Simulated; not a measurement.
A set of 12 reactions (group exchange), with CCSD(T)/CBS values in kJ/mol:

```
                                                                     reaction     ΔE
              `O=[C](O)[In]([OH])[OH]` + CH₄ → `[CH3][In]([OH])[OH]` + `O=CO`   -5.2
      `CC(Br)[TeH]` + `OC([SiH3])[SiH3]` → `[SiH3]C([SiH3])[TeH]` + `CC(O)Br`  -80.4
                    `[AlH2][O]C[SiH2]S` + `C=C` → `C=C[SiH2]S` + `C[O][AlH2]`  -15.3
               `C[SiH](O)[SeH]` + `NC[SiH3]` → `NC([SiH3])[SeH]` + `C[SiH2]O`  121.0
                     `O[SiH2]S[SiH2]Cl` + SiH₄ → `O[SiH2]S[SiH2][SiH3]` + HCl  103.1
                          `CO[SiH](N)S` + `OC(O)I` → `N[SiH](S)I` + `COC(O)O`  -14.8
            `N/C(F)=[CH]/[GeH3]` + `NC(O)O` → `N[CH](O)[GeH3]` + `N/C(F)=C\O`   99.8
                 `B[NH][GaH][O][SiH3]` + SiH₄ → `[SiH3][O][GaH][SiH3]` + `BN`   24.3
       `F/C(Cl)=C\C(F)F` + `[CH3][GeH3]` → `[CH3][GeH2][CH](F)F` + `C=C(F)Cl`   10.6
          `[CH3][Al]([F])[CH2]N` + `CC=O` → `C[C](=O)[Al]([CH3])[F]` + CH₃NH₂   -0.4
                    `C[B](C)[GaH2]` + `C=C(C)O` → `C=C(O)[CH2][GaH2]` + `CBC`  -19.1
`CC(Br)[TeH]` + `[CH3][In]([NH2])[Br]` → `[CH3][In]([NH2])[TeH]` + `CC(Br)Br`   39.1
```

Computed with an electronic-structure code on PBE0-D4/def2-TZVP structures; ΔE is electronic, products minus reactants. CBS: MP2 limit from def2 TZ/QZ plus the TZ coupled-cluster correction, frozen cores. This one scheme is used for every species. Double bonds are as drawn, so ΔE can hold a change between cis and trans. DFT in def2-TZVPP. B3LYP here is the variant with VWN-RPA as its local correlation; programs differ in this. Elements past krypton have def2 core potentials. For Br, Ga, Ge, I, In, Se, Te outer-core shells are correlated without core-valence functions, which leaves a few kJ/mol of doubt a bond. Scalar relativity is left out up to krypton. One conformer a species, not always the lowest. Close contacts that the SMILES don't draw, and that count in the energies: Ga···O 2.39 Å in `C=C(O)[CH2][GaH2]`.

(1) Give the mean, mean absolute and largest difference (level minus CCSD(T)/CBS, kJ/mol) for: B3LYP-D4, ωB97X-V, ωB97M-V, B2PLYP, r2SCAN, PBE0, HF/def2-TZVPP, MP2/def2-TZVPP, SCS-MP2/def2-TZVPP, CCSD(T)/def2-TZVPP, MP2/def2-QZVPP, SCS-MP2/def2-QZVPP, MP2/CBS(def2), CCSD/CBS(def2). (An estimate is asked.)

The largest T1 diagnostic in the set is 0.018, for `O=[C](O)[In]([OH])[OH]` (customary mark 0.02).

CCSD(T)/CBS is a level of theory with its own doubt, and the functionals carry their triple-zeta basis error, so these figures describe this set and don't rank the functionals.

Results:

(1) The calculation gave: 
```
             level  mean  mean absolute  largest
          B3LYP-D4   0.5            3.6      9.1
           ωB97X-V   0.5            2.2     -6.0
           ωB97M-V   0.8            2.8      6.7
            B2PLYP   1.4            2.3      4.8
            r2SCAN   0.4            4.0     -9.9
              PBE0  -1.5            5.8    -16.5
     HF/def2-TZVPP   4.3            8.4     21.6
    MP2/def2-TZVPP   0.9            4.6     10.9
SCS-MP2/def2-TZVPP   1.5            4.5     11.9
CCSD(T)/def2-TZVPP   0.1            1.9      4.0
    MP2/def2-QZVPP   1.0            3.9      9.5
SCS-MP2/def2-QZVPP   1.6            3.8     10.7
     MP2/CBS(def2)   0.8            3.7     10.4
    CCSD/CBS(def2)   0.4            1.3     -2.8
```

Wall-clock times of runs on species here (2 to 13 atoms): PBE0-D4/def2-TZVPP single point (46 runs), 0.2 to 9 s each on 2 to 4 threads; B97M-V/def2-TZVPP single point (39 runs), 0.7 to 19 s each on 2 to 4 threads; wB97M-V/def2-TZVPP single point (46 runs), 0.8 to 23 s each on 2 to 4 threads; CCSD(T)/def2-QZVPP single point (7 runs), 0.95 s to 8 min each on 2 threads, plus one NVIDIA H100 GPU for 2 of the runs; PBE0-D4/def2-TZVP relaxation (46 runs), 0.65 s to 2.5 min each on 2 to 4 threads, plus one NVIDIA H100 GPU for one of the runs; PBE0-D4/def2-TZVP vibrational analysis (39 runs), 1.5 s to 3.7 min each on 2 to 4 threads, plus one NVIDIA H100 GPU for one of the runs. They ran on various AMD EPYC, Arm Neoverse and Intel Xeon processors (where recorded). Some hosts and some GPUs were shared, so the times are rough. The program was a development build.
